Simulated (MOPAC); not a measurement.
MOPAC input (PM7):

```
PM7 FORCE THERMO(298,298) PRECISE LET CHARGE=-1 GEO-OK AUX(PRECISION=9) THREADS=1
C2H4N

C     1.05496096 1   -0.39693346 1   -0.02110762 1
N    -0.10951688 1    0.50041928 1    0.19707265 1
C    -1.24430763 1    0.03473533 1   -0.15906185 1
H     1.76457785 1    0.11507288 1   -0.68151148 1
H     1.53710839 1   -0.57605936 1    0.94708472 1
H     0.79335160 1   -1.36407897 1   -0.46806427 1
H    -2.12665020 1    0.62394025 1   -0.03226459 1
```

Output:

```
 *******************************************************************************
 **                                                                           **
 **                              MOPAC v23.2.5                                **
 **                                                                           **
 *******************************************************************************
 ** MOPAC's Digital Object Identifier: https://doi.org/10.5281/zenodo.6511958 **
 **                                                                           **
 ** Please cite the open-source release paper for use of this MOPAC version:  **
 ** J. E. Moussa and J. J. P. Stewart (2026)                                  **
 ** MOPAC: An open-source semiempirical molecular orbital program             **
 ** J. Open Source Softw., 11(119), 8025, https://doi.org/10.21105/joss.08025 **
 *******************************************************************************

                              PM7 CALCULATION RESULTS

 *******************************************************************************
 *  PM7        - The PM7 Hamiltonian to be used
 *  GEO-OK     - OVERRIDE INTERATOMIC DISTANCE AND OTHER SAFETY CHECKS
 *
 *
 *
 *                 CHARGE ON SYSTEM = -1
 *
 *
 *
 *  LET        - OVERRIDE SOME SAFETY CHECKS
 *  PRECISE    - TIGHTER CRITERIA TO BE USED
 *  FORCE      - FORCE CALCULATION SPECIFIED
 *  AUX        - OUTPUT AUXILIARY INFORMATION
 *  THERMO     - THERMODYNAMIC QUANTITIES TO BE CALCULATED
 *******************************************************************************
PM7 FORCE THERMO(298,298) PRECISE LET CHARGE=-1 GEO-OK AUX(PRECISION=9) THREADS=1
 C2H4N

   ATOM   CHEMICAL          X               Y               Z
  NUMBER   SYMBOL      (ANGSTROMS)     (ANGSTROMS)     (ANGSTROMS)

     1       C          1.05496096  *  -0.39693346  *  -0.02110762  *
     2       N         -0.10951688  *   0.50041928  *   0.19707265  *
     3       C         -1.24430763  *   0.03473533  *  -0.15906185  *
     4       H          1.76457785  *   0.11507288  *  -0.68151148  *
     5       H          1.53710839  *  -0.57605936  *   0.94708472  *
     6       H          0.79335160  *  -1.36407897  *  -0.46806427  *
     7       H         -2.12665020  *   0.62394025  *  -0.03226459  *

          CARTESIAN COORDINATES

    NO.       ATOM           X           Y           Z

     1         C          1.0550     -0.3969     -0.0211
     2         N         -0.1095      0.5004      0.1971
     3         C         -1.2443      0.0347     -0.1591
     4         H          1.7646      0.1151     -0.6815
     5         H          1.5371     -0.5761      0.9471
     6         H          0.7934     -1.3641     -0.4681
     7         H         -2.1267      0.6239     -0.0323

 General Reference for PM7:
 "Optimization of Parameters for Semiempirical Methods VI: More Modifications to the
 NDDO Approximations and Re-optimization of Parameters", J. J. P. Stewart, J. Mol. Mod., 1:32, 19 (2013)
[...]
 REDUCED MASS        0.3652         C 1 -- N 2          +3.6% ( 18.2%)     71.0%
 EFFECTIVE MASS      1.8275
 FORCE CONSTANT      0.4080

 VIBRATION         11    7A'         ATOM PAIR     ENERGY CONTRIBUTION    RADIAL
 FREQUENCY          1749.93         N 2 -- C 3         +63.9% ( 96.8%)     99.4%
 TRANSITION DIPOLE   1.2006         C 3 -- H 7         +18.2% ( 51.7%)     25.9%
 TRAVEL (Ang.)       0.0827         C 1 -- N 2         +17.0% ( 49.9%)     21.7%
 REDUCED MASS        5.6374         C 1 -- H 5          +0.5% (  8.2%)      8.6%
 EFFECTIVE MASS     12.2006
 FORCE CONSTANT     10.1711

 VIBRATION         12    8A'         ATOM PAIR     ENERGY CONTRIBUTION    RADIAL
 FREQUENCY          2662.04         C 1 -- H 6         +69.2% ( 85.6%)     99.7%
 TRANSITION DIPOLE   0.1686         C 1 -- H 5         +14.0% ( 38.4%)     85.5%
 TRAVEL (Ang.)       0.2183         C 1 -- H 4         +14.0% ( 38.4%)     85.5%
 REDUCED MASS        0.5314         C 3 -- H 7          +2.0% ( 14.5%)     97.7%
 EFFECTIVE MASS      1.4426
 FORCE CONSTANT      2.2187

 VIBRATION         13    5A"         ATOM PAIR     ENERGY CONTRIBUTION    RADIAL
 FREQUENCY          2668.78         C 1 -- H 5         +49.2% ( 72.1%)     98.1%
 TRANSITION DIPOLE   0.0980         C 1 -- H 4         +49.2% ( 72.1%)     98.1%
 TRAVEL (Ang.)       0.2254         C 1 -- N 2          +0.9% (  9.6%)      0.0%
 REDUCED MASS        0.4972         C 1 -- H 6          +0.8% (  9.2%)      0.0%
 EFFECTIVE MASS      1.4413
 FORCE CONSTANT      2.0866

 VIBRATION         14    9A'         ATOM PAIR     ENERGY CONTRIBUTION    RADIAL
 FREQUENCY          2686.16         C 3 -- H 7         +95.5% ( 98.5%)     97.0%
 TRANSITION DIPOLE   0.3818         N 2 -- C 3          +1.9% ( 13.9%)     69.4%
 TRAVEL (Ang.)       0.1690         C 1 -- H 5          +0.9% (  9.7%)     94.6%
 REDUCED MASS        0.8794         C 1 -- H 4          +0.9% (  9.7%)     94.6%
 EFFECTIVE MASS      1.5253
 FORCE CONSTANT      3.7386

 VIBRATION         15   10A'         ATOM PAIR     ENERGY CONTRIBUTION    RADIAL
 FREQUENCY          2752.65         C 1 -- H 5         +35.6% ( 57.2%)     97.6%
 TRANSITION DIPOLE   0.0882         C 1 -- H 4         +35.6% ( 57.2%)     97.6%
 TRAVEL (Ang.)       0.2738         C 1 -- H 6         +28.0% ( 50.7%)     96.5%
 REDUCED MASS        0.3268         C 3 -- H 7          +0.5% (  7.0%)    100.0%
 EFFECTIVE MASS      1.1028
 FORCE CONSTANT      1.4591

      SYMMETRY NUMBER FOR POINT-GROUP Cs  =  1

          SYSTEM IS A GROUND STATE

 C2H4N

          MOLECULE IS NOT LINEAR

          THERE ARE 15 GENUINE VIBRATIONS IN THIS SYSTEM
          THIS THERMODYNAMICS CALCULATION IS LIMITED TO
          MOLECULES WHICH HAVE NO INTERNAL ROTATIONS

                    CALCULATED THERMODYNAMIC PROPERTIES
                                          *
   TEMP. (K)   PARTITION FUNCTION   H.O.F.    ENTHALPY  HEAT CAPACITY ENTROPY
                                   KCAL/MOL   CAL/MOLE    CAL/K/MOL  CAL/K/MOL

 298.00  VIB.     0.3040D+01                   760.7714     5.6803     4.7623
         ROT.     0.1062D+05                   888.2803     2.9808    21.4026
         INT.     0.3227D+05                  1649.0517     8.6611    26.1648
         TRA.     0.2637D+27                  1480.4672     4.9680    37.1342
         TOT.                       46.589    3129.5189    13.6291    63.2990

   *: NOTE: HEATS OF FORMATION ARE RELATIVE TO THE
            ELEMENTS IN THEIR STANDARD STATE AT 298K
              (=  Standard Enthalpy of Formation).

            Hvib:  Zero-point energy is not included.
                   frequencies of less than zero cm-1 are not included.
            Hrot = (3/2)RT
            Htra = (3/2)RT + pV = (5/2)RT

            Heat capacity is Cp, not Cv

          For more information, see: HTTP://OpenMOPAC.net/Manual/thermochemistry.html

           FORCE CONSTANT IN CARTESIAN COORDINATES (Millidynes/A)

    ATOM   CHEMICAL       X               Y               Z
   NUMBER   SYMBOL  FORCE CONSTANT  FORCE CONSTANT  FORCE CONSTANT

      1       C        6.268019        6.640970        6.136925
      2       N        8.045544       10.439123        0.646616
      3       C        7.137757        9.035340        0.421059
      4       H        1.170699        1.401217        2.862324
      5       H        1.170703        1.401163        2.862374
      6       H        1.404655        3.433686        0.600794
      7       H        3.827499        0.582670        0.347326

 **********************
 *                    *
 * JOB ENDED NORMALLY *
 *                    *
 **********************

 == MOPAC DONE ==
```

The dipole moment of an ion depends on the origin.
